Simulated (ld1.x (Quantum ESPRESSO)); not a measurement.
**Transferability test, ultrasoft potential for nitrogen**

```
Element                 : N (Z = 7)
Generator               : ld1.x (Quantum ESPRESSO) 7.5
Type                    : ultrasoft
Functional              : revPBE
Relativity              : scalar-relativistic
Frozen core             : [He]
Valence charge          : 5
Reference configuration : 2s2 2p3
Partial waves           : 2s (bound): rcut 0.75, rcutus 0.80 bohr; 2s channel at 2.7 Ry: rcut 0.75, rcutus 0.80 bohr; 2p (bound): rcut 1.45, rcutus 1.90 bohr; 2p channel at 0.1 Ry: rcut 1.45, rcutus 1.90 bohr; 3d channel at 0.4 Ry: rcut 1.50, rcutus 1.60 bohr
Local potential         : all-electron potential smoothed inside 0.95 bohr (lloc = -1)
Core correction         : Bessel-smoothed model core, default radius (core density twice the valence density)
Augmentation charge     : PSQ, radius 0.55 bohr
```

Energies are relative to the spin-unpolarised reference configuration 2s2 2p3; without spin polarisation the order of configurations can differ from experiment. The frozen-core shift is the all-electron ΔE with the core orbitals held at their reference shape minus the fully relaxed ΔE.

Its overlap operator is not positive definite in a basis up to 400 Ry (lowest eigenvalue d -1.51), so the file is unfit for use: the generalised eigenproblem breaks down once the basis is large enough, and its test numbers describe a broken file.

| valence configuration | charge | ΔE all-electron (eV) | error AE − PS (meV) | frozen-core shift (meV) |
| --- | --- | --- | --- | --- |
| 2s2 2p2 | +1 | 13.536 | -0.9 | +0.1 |
| 2s2 2p1 | +2 | 42.321 | -6.7 | +2.0 |
| 2s2 2p0 | +3 | 89.295 | -9.1 | +11 |
| 2s2 2p2.5 | +0.5 | 5.066 | -0.2 | 0.0 |
| 2s1 2p4 | 0 | 11.594 | +11 | +0.4 |
| 2s1 2p3 | +1 | 25.417 | +7.5 | +0.6 |
| 2s0 2p5 | 0 | 23.204 | +46 | +1.4 |

Levels in the configuration 2s2 2p2:

```
level  all-electron (eV)  pseudo (eV)
   2s            -32.509      -32.517
   2p            -20.629      -20.631
```

The ghost test of this file was not conclusive.

The calculation behind this took 1.6 s on one thread (processor not recorded).
